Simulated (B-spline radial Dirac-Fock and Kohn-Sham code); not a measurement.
## Dipole and non-dipole photoemission parameters of Bh³⁺ 3d3/2

System: Bh³⁺, configuration [Rn] 5f14 6d4 (predicted ground configuration); threshold 5834.0 eV (orbital energy of the model). Method: Dirac-Hartree-Slater photoionisation with a Latter tail; cross sections with all multipoles, angular parameters from the dipole term and its interference with E2. Computed with a B-spline atomic structure program.

Input of the calculation (task.json; shells as n, l, electrons):

```json
{"items": [{
  "Z": 107,
  "q": 3,
  "cfg": [[1, 0, 2], [2, 0, 2], [2, 1, 6], [3, 0, 2], [3, 1, 6], [3, 2, 10], [4, 0, 2], [4, 1, 6], [4, 2, 10], [4, 3, 14], [5, 0, 2], [5, 1, 6], [5, 2, 10], [5, 3, 14], [6, 0, 2], [6, 1, 6], [6, 2, 4]],
  "A": 270,
  "rrms": 5.9733,
  "do": "xps",
  "hv": [60, 86.4, 93.5, 95.5, 96.5, 99.4, 100, 112.0, 130.0, 168.0, 308.0, 447.0, 581.0, 674.0, 1253.6, 1486.9, 1950.0, 2000, 2110.0, 2230.0, 2340.0, 4420.0, 6150.0, 6360.0, 7180.0, 8047.8, 12000, 12500.0, 13000.0, 15000]
}]}
```

Launch: `python xray2_run.py task.json out`

For linearly polarised light dσ/dΩ = σ/(4π) [1 + β P₂(cos θ) + (δ + γ cos²θ) sin θ cos φ], with θ from the polarisation vector and φ the angle between the beam and the projection of the electron momentum on the plane normal to the polarisation.

| hν (eV) | σ (kb) | β | γ | δ |
| --- | --- | --- | --- | --- |
| 6150 | 92.0 | 0.358 | -0.264 | -0.091 |
| 6360 | 84.2 | 0.460 | -0.340 | -0.083 |
| 7180 | 60.5 | 0.767 | -0.413 | -0.005 |
| 8047.8 | 44.0 | 0.956 | -0.318 | 0.052 |
| 12000 | 13.6 | 1.281 | 0.454 | 0.158 |
| 12500 | ? | ? | ? | ? |
| 13000 | 10.6 | 1.313 | 0.645 | 0.171 |
| 15000 | 6.80 | 1.352 | 0.998 | 0.192 |

Q: Give the values at 12500 eV.

A: σ = 12.0 kb, β = 1.298, γ = 0.551, δ = 0.165.
